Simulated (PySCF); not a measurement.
Field gradients at the hydrogen positions

Species: C₄H₁₂NPS.
Cartesian coordinates in Å at the GFN2-xTB level; atoms count from 1:
```xyz
19
C4H12NPS angstrom
C      1.3870    0.8439   -1.0141
N      0.8142    0.2584    0.1805
C      1.8258    0.0348    1.1951
C      0.0607   -0.9372   -0.1266
P     -1.6926   -0.4986   -0.5034
C     -2.2588    0.3415    1.0181
S     -2.7716   -1.9655   -1.1515
H      2.1819    0.2176   -1.4465
H      1.8040    1.8197   -0.7683
H      0.6082    0.9770   -1.7638
H      2.3182    0.9814    1.4130
H      1.3516   -0.3262    2.1067
H      2.5885   -0.6918    0.8796
H      0.4785   -1.5356   -0.9530
H     -0.0011   -1.5946    0.7489
H     -1.5679    0.5945   -1.3648
H     -1.4994    1.0433    1.3552
H     -2.4452   -0.4160    1.7802
H     -3.1918    0.8627    0.8078
```

Level: PBE0/pcSseg-1 (PySCF, non-relativistic); Q(2H) = 0.00286 b; rigid geometry, the same for H and D, with no vibrational averaging.

Question: Rank these positions by the coupling χzz of a deuteron there, largest first.
A. H14 (methylene hydrogen)
B. H19 (methyl hydrogen)
C. H15 (methylene hydrogen)
D. H16 (P–H hydrogen)
E. H10 (methyl hydrogen)

Answer: B (210 kHz), E (206 kHz), C (195 kHz), A (189 kHz), D (126 kHz).

Give the electric field gradient Vzz (the principal value of largest size), its asymmetry and the 2H coupling at each hydrogen.

```
atom  bonded to  bond length (Å)  Vzz (au)     η  χzz (kHz)
  H8         C1            1.101    0.2859  0.06        192
  H9         C1            1.089    0.3074  0.05        207
 H10         C1            1.089    0.3059  0.07        206
 H11         C3            1.089    0.3072  0.06        206
 H12         C3            1.089    0.3072  0.06        206
 H13         C3            1.100    0.2873  0.06        193
 H14         C4            1.103    0.2812  0.05        189
 H15         C4            1.097    0.2906  0.06        195
 H16         P5            1.397    0.1881  0.05        126
 H17         C6            1.088    0.3118  0.01        210
 H18         C6            1.091    0.3094  0.02        208
 H19         C6            1.089    0.3125  0.02        210
```

Average by the element that carries the hydrogen.

on C: 202 kHz over 11 positions, mean bond length 1.093 Å; on P: 126 kHz over 1 position, mean bond length 1.397 Å.

How does χzz go with the bond length over the 11 C–H bonds?

A straight-line fit has a slope of -13.8 kHz for each 0.01 Å, with a correlation coefficient of -0.98, over lengths from 1.088 to 1.103 Å. The longer bonds have the smaller couplings here.

Give the 2H NMR doublet splittings at H14 for a magnetic field along the z, y and x axes of the gradient: 3χ/2, 3χ(1 + η)/4, 3χ(1 − η)/4.

With |χ| = 189.0 kHz and η = 0.050: 283, 149 and 135 kHz, to first order and without motion.

One conformer (not necessarily the lowest) at the GFN2-xTB geometry, without solvent, vibrations or thermal averaging. GFN2-xTB bond lengths can be off by several hundredths of an ångström, more for odd bonds, and the gradients follow them. These gradients aren't converged with respect to the basis.

Run time: the PBE0/pcSseg-1 NMR shielding run behind this (19 atoms in its input) took 63 s (wall time) on one thread (processor not recorded).
